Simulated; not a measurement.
System: GaOFH4, charge 0, singlet. GaOFH4 (SMILES O.[F][GaH2]).
B3LYP-D3(BJ)/def2-TZVP minimum from the program:
```xyz
7

Ga     0.3497    -0.4235    -0.0439
H      0.6175    -1.1922     1.2838
H      1.2617    -0.2095    -1.2971
F     -1.4180    -0.2695    -0.4277
O      0.0581     1.6309     0.6015
H     -0.8896     1.6116     0.3778
H      0.4676     2.2966     0.0348
```

Atomisation energy term by term, kcal/mol (programs: the program). Radicals and triplets start from unrestricted determinants; spin-orbit coupling is neglected. Correlated methods leave the cores frozen (noble-gas shells, and filled d and f shells in the p block). No relativity. CBS(X,Y): correlation extrapolated as X^-3, Hartree-Fock from the larger set. A bracket is a step between two methods taken in the basis named. Where a partner has so few electrons that a lower coupled-cluster level is exact, that level stands in.

```json
[
 {"term": "Hartree-Fock", "basis": "cc-pVQZ", "kcal/mol": "353.20"},
 {"term": "CCSD correlation", "basis": "CBS(cc-pVTZ,cc-pVQZ)", "kcal/mol": "142.03"},
 {"term": "(T)", "basis": "CBS(cc-pVTZ,cc-pVQZ)", "kcal/mol": "7.87"},
 {"term": "CCSDT(Q) - CCSD(T)", "basis": "cc-pVDZ", "kcal/mol": "0.67"},
 {"term": "sum: De", "basis": "", "kcal/mol": "503.8"}
]
```
